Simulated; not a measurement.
cis-MoCpI(phosphinine)(CO)2 (C₁₂H₁₀IMoO₂P). Total charge 0; singlet. Geometry PBE-D4/def2-SVP, basis def2-TZVP.

| run | HOMO (eV) | LUMO (eV) |
| --- | --- | --- |
| A | -5.19 | -3.18 |
| B | -5.88 | -2.18 |
| C | -4.97 | -2.94 |
| D | -5.13 | -2.86 |

In the def2 sets I, Mo take a core potential; there is no spin–orbit coupling. Single mean-field runs in def2-TZVP are fitted with def2-universal-jkfit. No other spin state of charge 0 was run.

Question: The runs used LDA (SPW92), PBE, PBE0, r2SCAN. Estimate which is which.

Answer: A LDA (SPW92) (0 % exact exchange); B PBE0 (25 % exact exchange); C PBE (0 % exact exchange); D r2SCAN (0 % exact exchange). Exact exchange lowers occupied and raises empty levels; among semilocal functionals meta-GGAs tend to open the gap a little, and such runs are hard to tell apart. The gap grows from 2.01 eV (LDA (SPW92)) to 3.70 eV (PBE0). The restricted singlet is unstable towards broken spin symmetry in Hartree–Fock (as tested in another run); at LDA (SPW92)/def2-TZVP, PBE0-D4/def2-TZVP, r2SCAN-D4/def2-TZVP this wasn't settled.

Run times: 4 timed runs behind this (inputs of 27 atoms) took 5.5 to 8 s of wall time each, on one NVIDIA H100 GPU, with 2 threads of AMD EPYC 7R13. The hosts and some GPUs were shared with other jobs. The program was a development build.
